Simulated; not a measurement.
Consider the formal exchange of groups at a Ge–O bond: `[F][GeH2][O]C(F)(F)F` + `[GaH3]` → `[F][GeH2][GaH2]` + `OC(F)(F)F`.

Isolated molecules relaxed with PBE0-D4/def2-TZVP; ΔE leaves out vibrations. CCSD(T)/CBS is the MP2 limit (def2-TZVPP, def2-QZVPP) plus CCSD(T) − MP2 in def2-TZVPP, frozen cores. Functionals use def2-TZVPP. B3LYP here is the variant with VWN-RPA as its local correlation; programs differ in this. For Ga, Ge outer-core shells are correlated without core-valence functions, which leaves a few kJ/mol of doubt a bond. Scalar relativity is left out up to krypton. Each species was taken in one conformer, which may not be the lowest.

```csv
level,ΔE (eV)
B3LYP-D4,0.05
ωB97X-V,0.14
B2PLYP,0.09
SCS-MP2/def2-TZVPP,0.19
```

Problem. What does CCSD(T)/CBS give? (Best estimate.)

Solution. Computed: +0.07 eV. The listed levels differ from it by -0.02, 0.07, 0.02, 0.12 eV.

Largest T1 diagnostic among the species: 0.013.

The D4 term adds +0.04 eV with B3LYP and +0.02 eV with PBE0; it sums over pairs of atoms, weighted by their polarisabilities, and B3LYP, whose exchange is more repulsive, gets the larger term. In def2-TZVPP, CCSD(T) changes the Hartree–Fock value by −0.11 eV (the triples alone add +0.00 eV) and MP2 changes it by −0.08 eV. From PBE to PBE0 (25 % exact exchange), in def2-TZVPP and without D4, ΔE moves by +0.04 eV.

CCSD(T)/CBS has its own doubt, a few kJ/mol and more with outer-core shells, so smaller differences from it don't rank the levels.

Wall times of runs on species here (4 to 9 atoms): PBE0-D4/def2-TZVPP single point (4 runs), 0.75 to 9 s each; PBE0-D4/def2-TZVP vibrational analysis (3 runs), 14 to 79 s each. They ran on 2 threads of AMD EPYC 7R13 (where recorded). Some hosts were shared, so the times are rough. The program was a development build.
